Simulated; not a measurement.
Reactions of C2H7BO (`BOCC`).

Program: an electronic-structure code. Geometries: PBE0-D4/def2-TZVP. ΔE: electronic, gas phase. CBS: MP2 limit from def2 TZ/QZ plus the TZ coupled-cluster correction, frozen cores. This one scheme is used for every species, atoms too. Functionals use def2-TZVPP. No spin–orbit coupling; open shells (•) take unrestricted orbitals. Spin–orbit coupling would lower the free atoms: a little for B, C, O. Elements past krypton have def2 core potentials. Bonds to Hf, Se are less sure, by a few kJ/mol each and by 10 to 20 or more in all where they break to atoms, as the def2 sets lack core-valence functions. Scalar relativity is left out up to krypton. One conformer a species, not always the lowest. Close contacts that the SMILES don't draw, and that count in the energies: H···Hf 2.67 Å in `CC[Se][Hf]([Cl])([Cl])[Cl]`.

| reaction | MP2/CBS(def2) (kcal/mol) | CCSD/CBS(def2) (kcal/mol) | HF/CBS(def2) (kcal/mol) | r2SCAN-D4 (kcal/mol) |
| --- | --- | --- | --- | --- |
| `BOCC` + `BO` → `BOB` + ethanol | 10.2 | 9.7 | 6.8 | 11.6 |
| `BOCC` + `COC(=N)Cl` → `BOC(=N)Cl` + `CCOC` | 7.2 | 6.4 | 5.4 | 7.5 |
| `BOCC` + `CBCF` → `BC(F)BC` + ethanol | 32.3 | 32.2 | 34.9 | 31.3 |
| `BOCC` + `B[SiH]([SiH3])Cl` → `CCOBCl` + `B[SiH2][SiH3]` | -0.3 | -0.5 | 0.2 | -2.4 |
| `BOCC` → B• + 2 C• + 7 H• + O• | 1027.5 | 1003.3 | 772.4 | 1019.6 |
| `BOCC` + `OB(F)CF` → `CCOBO` + `FBCF` | 5.0 | 5.0 | 4.0 | 4.9 |
| `BOCC` → `CBOC` | -9.1 | -9.1 | -8.5 | -10.2 |
| `BOCC` → `CB(C)O` | -33.7 | -32.3 | -28.4 | -33.8 |
| `BOCC` → `BO` + ethylene | 18.0 | 16.6 | 13.1 | 19.8 |
| `BOCC` + `[Cl][Hf]([Cl])([Cl])[SeH]` → `CC[Se][Hf]([Cl])([Cl])[Cl]` + `BO` | -12.7 | -8.3 | -1.4 | -7.9 |

(1) Give the CCSD(T)/CBS values in the same order. (Best estimate.)

Largest T1 diagnostic: 0.014, for `BOC(=N)Cl`.

Results:

(1) Computed: 10.3, 6.8, 32.1, -0.9, 1014.9, 5.2, -9.0, -32.4, 16.7, -9.5 kcal/mol.

Wall-clock times of runs on species here (5 to 12 atoms): PBE0-D4/def2-TZVPP single point (20 runs), 0.5 to 6.5 s each on 2 to 4 threads, plus one NVIDIA H100 GPU for one of the runs; PBE0-D4/def2-TZVP vibrational analysis (18 runs), 12 s to 5.2 min each on 2 to 4 threads, plus one NVIDIA H100 GPU for one of the runs. They ran on various AMD EPYC, Arm Neoverse and Intel Xeon processors (where recorded). Some hosts and some GPUs were shared, so the times are rough. The program was a development build.
